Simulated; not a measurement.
CH₃BCl₂ (`CB(Cl)Cl`), charge 0, multiplicity 1.

(1) Give a relaxed structure at PBE0-D4/def2-TZVP. (Estimate.)

Results:

(1) Computed: 
Cartesian coordinates in Å:
```
C 0.538 0.492 -0.206
B -0.540 -0.523 0.258
Cl -1.964 0.002 1.132
Cl -0.402 -2.228 -0.117
H 0.250 0.851 -1.203
H 0.593 1.368 0.441
H 1.524 0.037 -0.306
```
Point group Cs.

Wall time of a run on this molecule: PBE0-D4/def2-TZVP vibrational analysis, 52 s. It ran on 4 threads of Arm Neoverse V1. Shared host; development build.
